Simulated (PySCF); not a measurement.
CH₆Cl₂GeSi.
SMILES with atom numbers: `[Cl:1][CH:2]([Cl:3])[SiH2:4][GeH3:5]` (hydrogens: H6 on C2; H7, H8 on Si4; H9, H10, H11 on Ge5)

The closed-shell SCF was solved with PySCF and density fitting under several settings on one GFN2-xTB geometry (grid level 2 and gas phase unless stated).

```tsv
settings	basis functions	SCF cycles	E (Eh)	HOMO (eV)	LUMO (eV)	dipole (D)
PBE0/pcSseg-1	160	11	-3327.5822	-8.29	-0.68	1.83
PBE0/def2-SVPD	184	11	-3327.2052	-8.28	-0.73	1.67
```

Estimate the row for these settings: B97-D/pcSseg-1, energy threshold 1e-11 Eh, start guess huckel.

```tsv
settings	basis functions	SCF cycles	E (Eh)	HOMO (eV)	LUMO (eV)	dipole (D)
B97-D/pcSseg-1, energy threshold 1e-11 Eh, start guess huckel	160	16	-3329.3834	-6.94	-1.46	1.73
```

Over all rows, what range does the HOMO–LUMO gap span?

From 5.48 eV (B97-D/pcSseg-1, energy threshold 1e-11 Eh, start guess huckel) to 7.61 eV (PBE0/pcSseg-1). The functional of the narrowest has no exact exchange, that of the widest 25 % exact exchange.

And the dipole moment?

From 1.67 D (PBE0/def2-SVPD) to 1.83 D (PBE0/pcSseg-1); the largest is 1.10 times the smallest, and the median is 1.73 D.

Compare two rows with the functional PBE0: PBE0/pcSseg-1 and PBE0/def2-SVPD. Which energy is lower, and by how much?

PBE0/pcSseg-1 (160 functions) lies 0.3770 Eh or 237 kcal/mol below PBE0/def2-SVPD (184 functions). The smaller set gives the lower energy; the two sets aren't nested, so the variational bound doesn't order them by size.

B97-D ran without the empirical dispersion term, which would shift the total energy alone. Cycle counts include a coarse-grid stage where the run had one.

Conformer computed: `[Cl:1][CH:2]([Cl:3])[SiH2:4][GeH3:5]`: Cl1–C2–Si4–Ge5 59°.

One conformer stands for the species.

Wall times with 11 atoms in the input: PBE0/pcSseg-1 NMR shielding, 51 s on one thread (processor not recorded); TDDFT PBE0/def2-SVPD, 59 s on one thread of Arm Neoverse N1; B97-D/pcSseg-1 NMR shielding, 69 s on one thread (processor not recorded). The times give a sense of scale, and aren't a controlled comparison. Some hosts were shared with other jobs, which can slow a run.
